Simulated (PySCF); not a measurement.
# Distorted geometries of [Pb(NC)2]2+

[Pb(NC)2]2+ (singlet). PySCF 2.14.0, RKS PBE, Pb def2-SVP with ECP60, N def2-SVP, C def2-SVP; non-relativistic Hamiltonian with scalar-relativistic core potentials where named; density fitting; no spin-orbit coupling. Relaxed geometry:

```xyz
5

Pb    0.0000    0.0000    0.0000
N     0.0000    0.0000    2.4255
C     0.0000    0.0000    3.6146
N     0.0000    0.0000   -2.4255
C     0.0000    0.0000   -3.6146
```

Task: Order these distorted geometries by energy above the relaxed one, lowest first.
A.
```xyz
5

Pb    0.0120   -0.0719    0.1179
N     0.1227    0.0657    2.4714
C    -0.0318    0.1478    3.6140
N    -0.0318    0.0443   -2.4414
C    -0.0712   -0.1859   -3.7619
```
B.
```xyz
5

Pb    0.0017    0.0276   -0.0126
N     0.0370   -0.0017    2.4552
C    -0.0232   -0.0099    3.6014
N     0.0096   -0.0140   -2.3894
C    -0.0251   -0.0020   -3.6547
```
C.
```xyz
5

Pb   -0.0155   -0.1050   -0.0411
N     0.2846    0.0822    2.4392
C    -0.1326   -0.0895    3.3017
N    -0.1270    0.1917   -2.1150
C    -0.0095   -0.0794   -3.5848
```

Result: B (0.35 eV), A (0.99 eV), C (6.78 eV).

Task: Which forces (eV/Å) act in the one that lies 0.99 eV up?

Result: 
```
Pb   0.08  0.09 -0.68
N    0.30 -0.28 -3.64
C   -0.37  0.28  3.82
N   -0.29 -1.81 -8.78
C    0.29  1.72  9.28
```
Forces carry noise of the integration grid, about 0.01 to 0.03 eV/Å.

The relaxed state isn't the lowest spin state tried at its geometry. A frequency check found unstable modes (2, the lowest at -14 cm⁻¹), so the relaxed geometry is a saddle point, or these are noise. The gap of the closed shell is small, and it wasn't tested for a lower spin-broken solution at this geometry.

Time and hardware: 4 timed runs behind this (inputs of 5 atoms) took 15 to 17 s of wall time each, on 2 threads of Arm Neoverse V2. The hosts were shared with other jobs, which can slow a run.
